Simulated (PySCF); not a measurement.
One of the candidates below gave these computed data.

All candidates are C9H18Ge.

| technique | computed result |
| --- | --- |
| 1H NMR | chemical shifts (computed TMS as zero) by class: 6.04 (2 H), 4.18 (1 H), 1.66 (2 H), 1.55 (2 H), 1.50 (2 H), 1.27 (2 H), 1.03 (6 H), 0.61 (1 H) ppm [GIAO B97-2/pcSseg-1] |
| Rotational structure | rotational constants A, B, C: 1.523, 0.688, 0.531 GHz [PBE0-D3(BJ)/def2-SVP] |
| NMR, other nuclei | isotropic shieldings of nuclei other than C and H, by class: 1340 (1 Ge) ppm [GIAO B97-2/pcSseg-1] |
| Dipole | 0.80 D [B97-2/pcSseg-1] |
| 13C NMR | chemical shifts (computed TMS as zero) by class: 137.4 (2 C), 34.8 (1 C), 27.5 (2 C), 18.7 (2 C), 16.6 (2 C) ppm [GIAO B97-2/pcSseg-1] |

Electronic properties: PySCF, gas phase, density fitting. Levels stand in brackets. Geometry: PBE0-D3(BJ)/def2-SVP, one conformer, isolated molecule. The calculation is non-relativistic and has no spin–orbit coupling, an omission that weighs most on germanium. NMR values are class means; diastereotopic atoms form classes of their own.

Question: Which candidate is it?
A. `CC1=C[C@@H](C(C)C)[Ge@H]([CH3])[CH2]1`
B. `C[C@@H]1C[C@@H]1[C@@H]1CCC[CH2][GeH2]1`
C. `C=[C](C)[Ge@@H]1[CH2]C[C@H](CC)[CH2]1`
D. `CC[CH](CC)[GeH]1[CH2]C=C[CH2]1`

Answer: D. It is `CC[CH](CC)[GeH]1[CH2]C=C[CH2]1`. Numbering: `[CH3:1][CH2:2][CH:3]([CH2:4][CH3:5])[GeH:6]1[CH2:7][CH:8]=[CH:9][CH2:10]1`. 9 carbons fall into 5 classes; from least to most shielded: alkene CH carbon [C8/C9] (137.4 ppm, 2 C), chain sp3 carbon bound to germanium [C3] (34.8 ppm), chain CH2 carbon [C2/C4] (27.5 ppm, 2 C), ring sp3 carbon bound to germanium [C7/C10] (18.7 ppm, 2 C, up to 3.8 ppm apart in this geometry), methyl carbon [C1/C5] (16.6 ppm, 2 C, up to 2.1 ppm apart in this geometry). Hydrogen classes from least to most shielded: 2 H on 2 alkene CH carbons, C8/C9 (6.04 ppm), 1 H on a germanium bonded to 3 C and H, Ge6 (4.18 ppm), 2 H on 2 like atoms (sp3 carbon bound to germanium), C7/C10 (1.66 ppm), 2 H on 2 chain CH2 carbons, C2/C4 (1.55 ppm, a mean of values up to 0.8 ppm apart in this geometry), 2 H on 2 like atoms (sp3 carbon bound to germanium), C7/C10 (1.50 ppm), 2 H on 2 chain CH2 carbons, C2/C4 (1.27 ppm, a mean of values up to 0.7 ppm apart in this geometry), 6 H on 2 methyl carbons, C1/C5 (1.03 ppm, a mean of values up to 0.8 ppm apart in this geometry), 1 H on an sp3 carbon bound to germanium, C3 (0.61 ppm). The other shieldings belong to: 1340 ppm, germanium bonded to 3 C and H [Ge6]. The optimised geometry has point group C1 and is an asymmetric top. NMR values of atoms bound to Ge lack the spin–orbit term that these neighbours bring.

The others, at the same levels:
- `C[C@@H]1C[C@@H]1[C@@H]1CCC[CH2][GeH2]1` fails: it has 9 carbon classes against 5; its computed 13C shifts are 36.6 (1 C), 31.5 (1 C), 28.6 (1 C), 27.6 (1 C), 21.9 (1 C), 14.7 (1 C), 13.2 (1 C), 13.1 (1 C), 12.9 (1 C) ppm, 1H shifts are 3.98 (1 H), 3.71 (1 H), 1.98 (1 H), 1.93 (1 H), 1.66 (1 H), 1.29 (1 H), 1.26 (1 H), 1.08 (3 H), 1.05 (1 H), 1.05 (1 H), 0.71 (1 H), 0.65 (1 H), 0.59 (1 H), 0.49 (1 H), 0.35 (1 H), -0.40 (1 H) ppm and smallest rotational constant is 0.497 GHz (against 0.531 GHz).
- `CC1=C[C@@H](C(C)C)[Ge@H]([CH3])[CH2]1` fails: it has 9 carbon classes against 5; its computed 13C shifts are 144.9 (1 C), 135.7 (1 C), 45.4 (1 C), 35.0 (1 C), 26.3 (1 C), 25.3 (1 C), 23.4 (1 C), 22.2 (1 C), -2.3 (1 C) ppm, 1H shifts are 5.82 (1 H), 4.38 (1 H), 1.85 (3 H), 1.57 (1 H), 1.35 (1 H), 1.21 (1 H), 1.14 (1 H), 1.04 (3 H), 0.93 (3 H), 0.35 (3 H) ppm and rotational constant A is 1.070 GHz (against 1.523 GHz).
- `C=[C](C)[Ge@@H]1[CH2]C[C@H](CC)[CH2]1` fails: it has 9 carbon classes against 5; its computed 13C shifts are 150.9 (1 C), 131.4 (1 C), 42.5 (1 C), 37.6 (1 C), 29.5 (1 C), 25.8 (1 C), 14.8 (1 C), 14.6 (1 C), 9.4 (1 C) ppm, 1H shifts are 5.86 (1 H), 5.65 (1 H), 4.32 (1 H), 1.94 (3 H), 1.81 (1 H), 1.74 (1 H), 1.32 (1 H), 1.00 (1 H), 0.98 (1 H), 0.97 (1 H), 0.97 (3 H), 0.91 (1 H), 0.71 (1 H), 0.71 (1 H) ppm and rotational constant A is 1.390 GHz (against 1.523 GHz).

Wall-clock times with 28 atoms in the input: B97-2/pcSseg-1 NMR shielding (4 runs), 3 to 4.8 min each; PBE0-D3(BJ)/def2-SVP geometry optimisation (4 runs), 6.6 to 21 min each. They ran on one thread of AMD EPYC or Intel Xeon at 2.5 GHz. Each time covers all that its run computed. The hosts were shared, so the times are rough.
